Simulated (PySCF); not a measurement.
**Static response to an electric field**

Compound: HfCpCl3, C5H5Cl3Hf (singlet state).
Structure used (PBE0-D3(BJ)/def2-SVP), in Å, numbered top down from 1:
```xyz
14
C5H5Cl3Hf angstrom
Hf     0.0793   -0.0080   -1.3490
C     -1.2498   -0.0858    0.7528
C     -0.5015    1.1175    0.8038
C      0.8692    0.7763    0.8857
C      0.9698   -0.6390    0.8987
C     -0.3386   -1.1711    0.8201
H     -2.3335   -0.1640    0.6608
H     -0.9075    2.1269    0.7586
H      1.7045    1.4769    0.9126
H      1.8957   -1.2115    0.9404
H     -0.6016   -2.2275    0.7933
Cl     2.3028   -0.0148   -2.1277
Cl    -0.9545    1.8518   -2.3578
Cl    -0.9538   -1.8715   -2.3491
```

Level: PBE0/def2-SVPD (PySCF), static field, nuclei fixed, core orbitals frozen in the response. The polarisability tensor in these axes (au):

```
x   129.41   0.07   0.45
y     0.07 128.28   0.06
z     0.45   0.06 128.45
```

Question: Give the principal values, the mean and the anisotropy Δα = √{½[(α1 − α2)² + (α2 − α3)² + (α1 − α3)²]}.

Answer: Principal values 128.25, 128.30 and 129.59 au; mean 128.71 au = 19.07 Å³ = 21.22 × 10⁻⁴⁰ C²·m²/J; Δα = 1.31 au (1 % of the mean).

Question: What is the dipole moment, and where does it point?

Answer: (-0.24, 0.01, 4.22) D, 4.23 D in size, pointing from the negative to the positive side. Measured along this direction, the outermost atoms are Cl14, Cl13 and Cl12 at the negative end and C5, C4, C3, C6 and 6 more at the positive end.

Question: Orientational against electronic polarisability at 400 K (dilute gas, rigid molecules)?

Answer: In Gaussian units μ²/3kT = 108.05 Å³ against 19.07 Å³, a ratio of 5.67; the Debye molar polarisation (4π/3)N_A(α + μ²/3kT) is 320.7 cm³/mol, leaving out the vibrational part.

Question: Molar refractivity from α?

Answer: Lorentz–Lorenz: R = (4π/3)N_A α = 2.5225 cm³/(mol·Å³) × 19.07 Å³ = 48.1 cm³/mol, in the limit of long wavelengths.

Question: What would n − 1 = 2πNα be for an ideal gas of these molecules at 500 K and 1 atm, electronic part alone?

Answer: N = p/kT = 1.4678 × 10¹⁹ cm⁻³, so n − 1 = 2π × N × 19.07 × 10⁻²⁴ cm³ = 1759 × 10⁻⁶ at long wavelengths.

Isolated species at its PBE0-D3(BJ)/def2-SVP geometry, gas phase. Atoms past krypton carry effective core potentials; spin–orbit coupling is left out.

Run time: the TDDFT PBE0/def2-SVPD run behind this (14 atoms in its input) took 3 min on one thread of Intel Xeon at 2.5 GHz, with a peak memory of 1.3 GiB. The host was shared with other jobs.
